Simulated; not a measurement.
Results of a calculation; reference values are marked as such.
Hs4+, 104 electrons, occupied as [Xe] 4f14 5d10 5f14 6s1 6p6 6d4 7s1 (not the ground configuration). Level of theory: Dirac Kohn-Sham, LDA (Slater exchange, Perdew-Wang correlation), spin-unpolarised, spherical densities, finite nucleus; open shells are shared between the two j in proportion to 2j + 1; Fermi nuclear charge, rms radius 5.97 fm (estimated from 0.836 A^(1/3) + 0.57 fm) (a radial shooting solver on a logarithmic mesh with Libxc functionals).

Radial electron density D(r) = 4 pi r^2 rho(r):

r (bohr),D(r) (e/bohr)
0.0007463,42.41
0.0008689,50.17
0.00102,59.53
0.001197,70.15
0.001393,81.42
0.001635,94.45
0.001903,107.8
0.002233,122.5
0.0026,136.8
0.003051,151.5
0.00358,164.9
0.004168,175.7
0.004891,184.1
0.005694,188.3
0.006682,188.4
0.007841,184.2
0.009129,177.2
0.01071,168.6
0.01247,161.9
0.01464,159.8
0.01717,165.0
0.01999,177.0
0.02346,194.1
0.02731,209.2
0.03205,217.0
0.03732,212.8
0.04379,198.3
0.05139,183.2
0.05983,179.5
0.07021,191.7
0.08173,210.5
0.09591,218.9
0.1126,202.9
0.131,173.0
0.1538,150.8
0.179,153.0
0.2101,167.0
0.2446,164.5
0.287,133.7
0.3368,93.42
0.3921,70.38
0.4601,66.24
0.5356,67.15
0.6286,60.68
0.7376,47.44
0.8587,34.81
1.008,24.77
1.173,17.88
1.377,12.27
1.616,7.948
1.881,4.945
2.207,2.768
2.569,1.417
3.015,0.5798
3.51,0.1941
4.119,0.04440
4.834,0.006834
5.628,0.0007529

D(r) has 5 maxima, at r = 0.00617, 0.0328, 0.0944, 0.224, 0.519 bohr, and minima at 0.0143, 0.0575, 0.163, 0.446 bohr, inside which lie 2.21, 10.61, 30.30, 63.55 electrons.

Timing: the run behind this took 0.33 s of wall time on one thread (processor not recorded).
